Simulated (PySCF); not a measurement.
Compound: cis-Sn(NCMe)2F4, C₄H₆F₄N₂Sn.
Structure used (PBE0-D3(BJ)/def2-SVP), in Å, numbered top down from 1:
```
atom  x, y, z in Å
Sn1   -0.7956    0.0347   -0.8230
N2    -0.8919    0.0623    1.5365
C3    -1.6855    0.0150    2.3716
C4    -2.7088   -0.0464    3.3889
H5    -3.6874   -0.0932    2.8881
H6    -2.6689    0.8499    4.0235
H7    -2.5752   -0.9442    4.0082
F8    -0.5421    0.0089   -2.7399
N9     1.5611    0.1155   -0.8433
C10    2.4679    0.0562   -1.5523
C11    3.5838   -0.0165   -2.4671
H12    3.1975    0.0627   -3.4942
H13    4.1055   -0.9767   -2.3508
H14    4.2845    0.8088   -2.2788
F15   -2.7197   -0.0448   -0.6286
F16   -0.5581    1.9240   -0.5227
F17   -0.3957   -1.8166   -0.4558
```

Computed, not measured: TDDFT wB97X-D/def2-SVPD, vertical, gas phase, core orbitals frozen in the response, def2 core potentials past Kr in PySCF 2.14.0, density-fitted response routines. Spin–orbit coupling is left out.

Kohn–Sham orbitals with the atoms that hold most of them (Löwdin shares over 4%, at most four atoms; ? is withheld):

```
orbital  ε (eV)                              atoms
 HOMO-3  -12.03  F8 23%, F17 22%, F16 22%, F15 21%
 HOMO-2  -11.90      F15 42%, F8 40%, N2 5%, N9 4%
 HOMO-1  -11.88  F16 24%, F15 23%, F17 23%, F8 17%
   HOMO       ?                                  ?
   LUMO    0.15                                  ?
 LUMO+1    1.31    N9 18%, C10 18%, C3 16%, N2 16%
 LUMO+2    1.48    N9 21%, C10 20%, N2 15%, C3 14%
```

**Question.** Which atoms hold the LUMO, and with what shares?

**Answer.** Sn1 (bonded to 4 F and 2 N) 21%; N2 (bonded to C and Sn) 12%; N9 (bonded to C and Sn) 11%; C3 (bonded to C and N) 9%. By element: nitrogen 22%, tin 21%, carbon 9% or more.

**Question.** Give the leading atoms of the HOMO.

**Answer.** F16 (bonded to Sn) 26%; F17 (bonded to Sn) 26%; F8 (bonded to Sn) 22%; F15 (bonded to Sn) 16%.

**Question.** What is the HOMO energy, and the HOMO–LUMO gap?

**Answer.** ε(HOMO) = -11.84 eV; the gap is 11.99 eV (0.4407 hartree).

**Question.** The HOMO–LUMO gap is 11.99 eV. Where does the response calculation put the lowest singlet, and from which orbitals?

**Answer.** S1 is at 7.09 eV (f = 0.0000), 4.91 eV below the gap, made of HOMO→LUMO (81%). Without the coupling terms of the response equations the lowest excitation would equal the gap.

Next come S2 at 7.13 eV (f 0.0003), HOMO-1→LUMO (77%); S3 at 7.28 eV (f 0.013), HOMO-2→LUMO (72%), HOMO-4→LUMO (13%); S4 at 7.39 eV (f 0.027), HOMO-5→LUMO (53%), HOMO-3→LUMO (27%); S5 at 7.40 eV (f 0.109), HOMO-4→LUMO (48%), HOMO-6→LUMO (16%), HOMO-2→LUMO (10%).

Orbitals of the list HOMO-3 to LUMO+2 that lie within 0.01 eV of each other are written together with a slash and their weights summed (≥ marks a lower bound); for degenerate orbitals outside that list single weights are arbitrary.

Löwdin shares depend on the basis, the more so with diffuse functions.

The TDDFT wB97X-D/def2-SVPD run behind this (17 atoms in its input) took 5.2 min of wall time on one thread of AMD EPYC, with a peak memory of 1.6 GiB. The host was shared with other jobs.
